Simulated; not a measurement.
Final energies of MoF6 in kcal/mol relative to the state "singlet", each level at its own relaxed geometry (unnamed code in def2-TZVP with def2 ECPs; open shells unrestricted; singlets unrestricted at PBE, unrestricted at r2SCAN, unrestricted at B3LYP (VWN5), unrestricted at PBE0). A star marks a level that ends at another structure (bonds, symmetry or shape) than PBE0. Multiplicity 5 is not shown (unconverged, doubtful, dissociated or too high). These are local relaxations, not a global search.

The multiplicity alone is fixed; the levels may sit in different spatial states of the open shells.

The structure taken as zero, at PBE0/def2-TZVP with def2 ECPs:

```xyz
7

Mo     0.0000     0.0000     0.0000
F      1.0981    -0.4666    -1.3705
F     -1.0983     0.4668     1.3703
F     -1.1431     0.7760    -1.1801
F     -0.8882    -1.5754    -0.1754
F      0.8886     1.5752     0.1755
F      1.1429    -0.7761     1.1803
```
Charge 0, spin multiplicity 1.

Some of these ends are very flat (a mode under 20 cm⁻¹), so their symmetry is not resolved and earns no star.

```json
[
 {"state": "singlet", "ends at PBE0 as": "bonds of the start, octahedral (Oh)", "PBE": "0.0", "r2SCAN": "0.0", "B3LYP (VWN5)": "0.0", "PBE0": "0.0"},
 {"state": "triplet", "ends at PBE0 as": "bonds of the start, six-coordinate with largest angles of 165° and 163° (C2)", "PBE": "88.3*", "r2SCAN": "85.0", "B3LYP (VWN5)": "78.1", "PBE0": "?"}
]
```

Task: Estimate the withheld PBE0 energies.

Result: 
- triplet, PBE0: 78.9

* triplet, PBE: same bonds, octahedral (D4h); against PBE0: F–Mo 1.83/1.94 against 1.81/1.83/2.04 Å; sorted bond angles differing by up to 32°, perhaps another electronic state.

Spin–orbit coupling is left out, which matters for heavy atoms.
